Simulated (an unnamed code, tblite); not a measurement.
Cost and result up the ladder for [Co(tn)2]2+ (C6H20CoN4²⁺) (31 atoms). The state is a quartet with charge 2. Geometry: PBE-D4/def2-SVP.

```xyz
31

Co    0.225    0.300    0.061
N     0.695   -1.219   -1.228
C     1.255   -2.416   -0.511
C     2.488   -2.083    0.327
C     2.256   -1.236    1.578
N     1.880    0.184    1.259
H    -0.102   -1.526   -1.810
H     1.398   -0.903   -1.919
H     0.447   -2.834    0.126
H     1.509   -3.201   -1.254
H     2.928   -3.046    0.661
H     3.278   -1.624   -0.311
H     3.171   -1.239    2.206
H     1.443   -1.667    2.199
H     2.690    0.635    0.797
H     1.780    0.705    2.147
N    -1.576    0.054    1.002
C    -2.730    0.455    0.126
C    -2.627    1.898   -0.368
C    -1.531    2.193   -1.391
N    -0.150    2.116   -0.805
H    -1.736   -0.911    1.338
H    -1.615    0.626    1.865
H    -2.764   -0.252   -0.730
H    -3.679    0.319    0.687
H    -3.597    2.151   -0.844
H    -2.551    2.598    0.495
H    -1.688    3.203   -1.824
H    -1.578    1.475   -2.236
H    -0.054    2.874   -0.106
H     0.534    2.369   -1.538
```

The unnamed code on 2 threads of AMD EPYC 7R13 on a shared host and a share (18 GiB) of an NVIDIA H100 80GB HBM3; xTB runs through tblite. Times are rough, summed over both states, and most runs start from the orbitals of an earlier one. ωB97M-V/def2-TZVP serves as the yardstick here, not as an exact answer. The other state is a doublet at its own geometry.

The xTB rows come from tblite. Correlated methods freeze 15 core orbitals; core or outer-core shells of Co are correlated, in sets that lack core-valence functions. Single mean-field runs in def2-TZVP are fitted with def2-universal-jkfit.

Run but left out: MP2/def2-TZVP (doublet: ⟨S²⟩ 1.01, where a pure state has 0.75).

Correlated methods converge slowly with the basis.

xTB has no spin-polarisation term.

```json
{"level": "PBE-D4/def2-TZVP", "functions": "475", "doublet − quartet (eV)": "-0.05", "difference from ωB97M-V/def2-TZVP (eV)": "-0.45"}
{"level": "GFN1-xTB", "functions": "89", "doublet − quartet (eV)": "-1.48", "difference from ωB97M-V/def2-TZVP (eV)": "-1.89"}
{"level": "GFN2-xTB", "functions": "69", "doublet − quartet (eV)": "-1.22", "difference from ωB97M-V/def2-TZVP (eV)": "-1.63"}
{"level": "ωB97M-V/def2-TZVP", "functions": "475", "doublet − quartet (eV)": "0.40", "difference from ωB97M-V/def2-TZVP (eV)": "0.00"}
{"level": "PBE0-D4/def2-TZVP (with forces)", "functions": "475", "doublet − quartet (eV)": "0.49", "difference from ωB97M-V/def2-TZVP (eV)": "0.09"}
{"level": "r2SCAN-D4/def2-TZVP", "functions": "475", "doublet − quartet (eV)": "0.22", "difference from ωB97M-V/def2-TZVP (eV)": "-0.18"}
{"level": "RPA@PBE/def2-TZVP", "functions": "475", "doublet − quartet (eV)": "0.36", "difference from ωB97M-V/def2-TZVP (eV)": "-0.04"}
{"level": "ωB97X-V/def2-TZVP", "functions": "475", "doublet − quartet (eV)": "0.37", "difference from ωB97M-V/def2-TZVP (eV)": "-0.03"}
{"level": "BLYP-D4/def2-TZVP (with forces)", "functions": "475", "doublet − quartet (eV)": "-0.06", "difference from ωB97M-V/def2-TZVP (eV)": "-0.46"}
```

(1) Estimate how long each takes.

Results:

(1) PBE-D4/def2-TZVP 21 s; PBE0-D4/def2-TZVP (with forces) 21 s; BLYP-D4/def2-TZVP (with forces) 22 s; r2SCAN-D4/def2-TZVP 23 s; ωB97X-V/def2-TZVP 28 s; RPA@PBE/def2-TZVP 41 s; ωB97M-V/def2-TZVP 42 s. On shared hardware such times vary by a factor of up to 3.
